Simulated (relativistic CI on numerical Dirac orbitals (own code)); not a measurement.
# What each ingredient does to the levels of Ds86+

Base calculation: Dirac-Coulomb-Breit CI, orbitals from a KLI potential per configuration, a model potential for QED, unscaled Slater integrals.

Configurations in the expansion (outside the closed core [Ne]): 3s2 3p6 3d6, 3s2 3p5 3d7, 3s2 3p4 3d8, 3s 3p6 3d7, 3p6 3d8, 3s 3p5 3d8, 3s2 3p6 3d5 4s, 3s2 3p6 3d5 4p, 3s2 3p4 3d7 4s, 3s2 3p6 3d5 4d, 3s2 3p5 3d6 4s, 3s2 3p6 3d5 4f, 3s2 3p6 3d4 4s2, 3s2 3p6 3d5 5s, 3s2 3p5 3d5 4s2, 3s 3p6 3d6 4s. Levels of other configurations are missing.

The lowest level and the first level of each name with at least 55 % of one term (blank where a level has no safe partner in the second run):

```
            Level  Base (eV)  Shift (eV)
 3s2 3p6 3d6 3F_4       0.00        0.00
 3s2 3p6 3d6 3P_0      52.03       +2.15
 3s2 3p6 3d6 3H_6     450.41       -1.41
 3s2 3p6 3d6 3G_5     452.40       -1.10
 3s2 3p6 3d6 3F_3     497.82       +0.46
 3s2 3p6 3d6 3P_1     499.03       +0.68
 3s2 3p6 3d6 5D_2     893.39       -0.76
 3s2 3p6 3d6 5D_0     897.60       -0.52
 3s2 3p6 3d6 3H_5     904.77       -1.40
 3s2 3p6 3d6 1I_6     907.18       -1.66
3s2 3p5 3d7 3P°_0    1017.44            
 3s2 3p6 3d6 1S_0    1018.04       +2.13
3s2 3p5 3d7 3F°_4    1044.31            
3s2 3p5 3d7 5G°_5    1449.46            
3s2 3p5 3d7 3I°_7    1475.76            
3s2 3p5 3d7 3H°_6    1500.76
```

At this charge energies of transitions that change n are usually good to better than 1 %, and those within a shell (Δn = 0) to a few per cent.

(1) One thing was changed in a second run, which moved the levels as shown. Which?
A. P86 correlation estimate
B. only the first configuration
C. QED terms removed
D. Breit term removed

## Answers

(1) B. Only the first configuration. With fewer configurations the levels that remain lose their mixing partners.

LS names give the leading component of a level, which can be under half, so a name can repeat, a term be missing and a line seem to break the LS rules.

Of two timed runs behind this, the shorter needed 0.06 s of wall time and the longer 1.9 s, on one thread (processor not recorded).
